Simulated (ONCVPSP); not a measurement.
Pseudopotential generation for In (Z = 49): ONCV, PBE, scalar-relativistic.

Input for ONCVPSP 4.0.1:

```
# ATOM AND REFERENCE CONFIGURATION
# atsym  z   nc   nv     iexc    psfile
  In 49.00    6    5        4      upf
#
#   n    l    f
    1    0    2.00
    2    0    2.00
    2    1    6.00
    3    0    2.00
    3    1    6.00
    3    2   10.00
    4    0    2.00
    4    1    6.00
    4    2   10.00
    5    0    2.00
    5    1    1.00
#
# PSEUDOPOTENTIAL AND OPTIMIZATION
# lmax
    2
#
#   l,   rc,      ep,       ncon, nbas, qcut
    0    1.65    0.00    3    7    7.60
    1    1.50    0.00    4    9   11.40
    2    1.25    0.00    4    9   14.60
#
# LOCAL POTENTIAL
# lloc, lpopt,  rc(5),   dvloc0
    4    5    0.90    0.00
#
# VANDERBILT-KLEINMAN-BYLANDER PROJECTORs
# l, nproj, debl
    0    2    0.60
    1    2    2.30
    2    2    3.00
#
# MODEL CORE CHARGE
# icmod, fcfact, rcfact
    0    0.00    0.00
#
# LOG DERIVATIVE ANALYSIS
# epsh1, epsh2, depsh
   -6.00    5.00    0.04
#
# OUTPUT GRID
# rlmax, drl
    6.00    0.01
#
# TEST CONFIGURATIONS
# ncnf
    4
# nvcnf
#   n    l    f
    5
    4    0    2.00
    4    1    6.00
    4    2   10.00
    5    0    2.00
    5    1    0.00
#
    5
    4    0    2.00
    4    1    6.00
    4    2   10.00
    5    0    1.00
    5    1    0.00
#
    5
    4    0    2.00
    4    1    6.00
    4    2   10.00
    5    0    0.00
    5    1    0.00
#
    5
    4    0    2.00
    4    1    5.00
    4    2   10.00
    5    0    2.00
    5    1    1.00
#
```

Command:

```bash
oncvpsp.x < In.dat > In.out
```

Resulting log (shortened: citation, most of the input echo, consistency checks and plot data are left out):

```
ONCVPSP  (Optimized Norm-Conservinng Vanderbilt PSeudopotential)
scalar-relativistic version 4.0.1

#   n    l    f        energy (Ha)
    1    0    2.00    -1.0199550E+03
    2    0    2.00    -1.5271681E+02
    2    1    6.00    -1.3706868E+02
    3    0    2.00    -2.8979330E+01
    3    1    6.00    -2.3855262E+01
    3    2   10.00    -1.5901853E+01
    4    0    2.00    -4.3974108E+00
    4    1    6.00    -2.8712316E+00
    4    2   10.00    -6.8439220E-01
    5    0    2.00    -3.0176496E-01
    5    1    1.00    -9.2560952E-02

Reference configufation results
  iterations    22
  all-electron total energy (Ha)   -5.88163595D+03

Begin loop to  construct optimized pseudo wave functions
and semi-local pseudopoentials for all angular momenta

Calculating optimized projector #   1

 for l=   0

    Fraction of norm inside rc  0.987993
    Optimizing pswf for qcut=   7.61 a_B^-1,  ecut=  28.97 Ha
    Residual kinetic energy error=  7.44D-07 Ha

    Energy error per electron        Cutoff
         Ha          eV             Ha
         0.01000     0.27211        8.15
         0.00100     0.02721       12.17
         0.00010     0.00272       21.01
         0.00001     0.00027       24.86

Calculating optimized projector #   2

 for l=   0

    Fraction of norm inside rc  0.131068
    Optimizing pswf for qcut=   7.61 a_B^-1,  ecut=  28.97 Ha
    Residual kinetic energy error=  2.40D-06 Ha

    Energy error per electron        Cutoff
         Ha          eV             Ha
         0.01000     0.27211        6.98
         0.00100     0.02721       16.30
         0.00010     0.00272       22.50
         0.00001     0.00027       26.52

Calculating optimized projector #   1

 for l=   1

    Fraction of norm inside rc  0.943497
    Optimizing pswf for qcut=  11.39 a_B^-1,  ecut=  64.89 Ha
    Residual kinetic energy error=  5.43D-09 Ha

    Energy error per electron        Cutoff
         Ha          eV             Ha
         0.01000     0.27211       17.07
         0.00100     0.02721       21.62
         0.00010     0.00272       38.49
         0.00001     0.00027       46.65

Calculating optimized projector #   2

 for l=   1

    Fraction of norm inside rc  0.027918
    Optimizing pswf for qcut=  11.39 a_B^-1,  ecut=  64.89 Ha
    Residual kinetic energy error=  1.96D-09 Ha

    Energy error per electron        Cutoff
         Ha          eV             Ha
         0.01000     0.27211       11.96
         0.00100     0.02721       16.87
         0.00010     0.00272       30.95
         0.00001     0.00027       43.37

   Wellstate for l =  2  n =  6
     eigenvalue =   2.3156
     asymptotic potential =   2.8156
     half-point radius =  3.3463

Calculating optimized projector #   1

 for l=   2

    Fraction of norm inside rc  0.628146
    Optimizing pswf for qcut=  14.60 a_B^-1,  ecut= 106.58 Ha
    Residual kinetic energy error=  4.24D-09 Ha

    Energy error per electron        Cutoff
         Ha          eV             Ha
         0.01000     0.27211       34.15
         0.00100     0.02721       45.59
         0.00010     0.00272       56.95
         0.00001     0.00027       68.19

Calculating optimized projector #   2

 for l=   2

    Fraction of norm inside rc  0.062213
    Optimizing pswf for qcut=  14.60 a_B^-1,  ecut= 106.58 Ha
    Residual kinetic energy error=  1.07D-09 Ha

    Energy error per electron        Cutoff
         Ha          eV             Ha
         0.01000     0.27211       29.90
         0.00100     0.02721       41.76
         0.00010     0.00272       53.70
         0.00001     0.00027       65.81

Construct Vanderbilt / Kleinmman-Bylander projectors

B matrix Hermiticity error, ll=   0
   1   2    6.4326E-04

  Orthonormal projector coefficients  1.6795E+01  2.5388E+00

B matrix Hermiticity error, ll=   1
   1   2    2.6176E-04

  Orthonormal projector coefficients  1.2903E+01  2.0026E+00

B matrix Hermiticity error, ll=   2
   1   2   -4.0225E-04

  Orthonormal projector coefficients  5.2810E+00  7.7239E-01

Pseudoatom total energy -191.068989

Diagnostic tests using Vanderbilt-Kleinman-Bylander pseudopotentials
  1 or more projectors used as specified by nproj input data

   l    rcore       rmatch      e in        delta e   norm test  slope test

   0   1.6509171   1.7010425  -4.3974108   0.0000061   1.0002645   1.0002311
   0   1.6509171   1.7010425  -0.3017650   0.0000082   1.0000485   0.9999997

   1   1.5002291   1.5457793  -2.8712316   0.0000024   1.0002140   1.0002132
   1   1.5002291   1.5457793  -0.0925610   0.0000049   1.0000617   1.0000506

   2   1.2537708   1.2918380  -0.6843922   0.0000009   1.0001465   1.0001776
   2   1.2537708   1.2918380   2.3156078   0.0000425   1.0004633   1.0004633

 Testing for bound ghosts
   n   l    E NL Schr. Eq   E Basis Diag.   E Cutoff

   1   0       -4.397405       -4.397403     70.35
   2   0       -0.301757       -0.275903     70.35

   2   1       -2.871229       -2.871228    176.46
   3   1       -0.092556        0.042012    176.46

   3   2       -0.684391       -0.680897    281.88

 Testing for highly-localized positive-energy ghosts
       l    <radius>/rc     E Basis Diag.   E Cutoff

       0        0.610809        3.441396     70.35  WARNING - GHOST(+)

Test configuration 0

   n   l     f        eae           eps        diff
   1   0  2.0000-1019.95496395
   2   0  2.0000 -152.71680934
   2   1  6.0000 -137.06867834
   3   0  2.0000  -28.97933047
   3   1  6.0000  -23.85526208
   3   2 10.0000  -15.90185308
   4   0  2.0000   -4.39741076   -4.39740466    6.10D-06
   4   1  6.0000   -2.87123162   -2.87122924    2.38D-06
   4   2 10.0000   -0.68439220   -0.68439132    8.80D-07
   5   0  2.0000   -0.30176496   -0.30175677    8.19D-06
   5   1  1.0000   -0.09256095   -0.09255605    4.90D-06

    Total energies and differences
      AE_ref= -5.88163595D+03  AE_tst= -5.88163595D+03  dif=  0.00D+00
      PS_ref= -1.91068989D+02  PS_tst= -1.91068989D+02  dif=  2.19D-12
      PSP excitation error= -2.19D-12

Test configuration 1

   n   l     f        eae           eps        diff
   1   0  2.0000-1020.23088656
   2   0  2.0000 -152.99126966
   2   1  6.0000 -137.34330486
   3   0  2.0000  -29.25359294
   3   1  6.0000  -24.12953529
   3   2 10.0000  -16.17605630
   4   0  2.0000   -4.67171257   -4.67167267    3.99D-05
   4   1  6.0000   -3.14569823   -3.14564540    5.28D-05
   4   2 10.0000   -0.95816598   -0.95815436    1.16D-05
   5   0  2.0000   -0.54849627   -0.54848284    1.34D-05

    Total energies and differences
      AE_ref= -5.88163595D+03  AE_tst= -5.88143885D+03  dif=  1.97D-01
      PS_ref= -1.91068989D+02  PS_tst= -1.90871849D+02  dif=  1.97D-01
      PSP excitation error= -3.80D-05

Test configuration 2

   n   l     f        eae           eps        diff
   1   0  2.0000-1020.62443740
   2   0  2.0000 -153.38008447
   2   1  6.0000 -137.73238653
   3   0  2.0000  -29.64280069
   3   1  6.0000  -24.51873439
   3   2 10.0000  -16.56498989
   4   0  2.0000   -5.06106775   -5.06212728   -1.06D-03
   4   1  6.0000   -3.53499747   -3.53536517   -3.68D-04
   4   2 10.0000   -1.34244364   -1.34241740    2.62D-05
   5   0  1.0000   -0.86991953   -0.87000344   -8.39D-05

    Total energies and differences
      AE_ref= -5.88163595D+03  AE_tst= -5.88073196D+03  dif=  9.04D-01
      PS_ref= -1.91068989D+02  PS_tst= -1.90164815D+02  dif=  9.04D-01
      PSP excitation error= -1.91D-04

Test configuration 3

psatom: WARNING lschvkbb convergence error n,l,iter=   3   1   4
ea(ii),et,emin,emax -1.001243E-01 -1.101367E-01 -1.101367E-01 -1.101367E-01
run_config: WARNING for fully non-local PS atom, stg. 1
 WARNING no output for configuration 4

Test configuration 4

   n   l     f        eae           eps        diff
   1   0  2.0000-1020.65935295
   2   0  2.0000 -153.37669316
   2   1  6.0000 -137.73297431
   3   0  2.0000  -29.62626539
   3   1  6.0000  -24.50244558
   3   2 10.0000  -16.54812368
   4   0  2.0000   -4.98014296   -4.99088555   -1.07D-02
   4   1  5.0000   -3.44017403   -3.44231721   -2.14D-03
   4   2 10.0000   -1.20938161   -1.20903630    3.45D-04
   5   0  2.0000   -0.64334776   -0.64372219   -3.74D-04
   5   1  1.0000   -0.37389832   -0.37383609    6.22D-05

    Total energies and differences
      AE_ref= -5.88163595D+03  AE_tst= -5.87848970D+03  dif=  3.15D+00
      PS_ref= -1.91068989D+02  PS_tst= -1.87919779D+02  dif=  3.15D+00
      PSP excitation error= -2.96D-03
```

The run took about 5.9 s on one core of a shared server CPU.
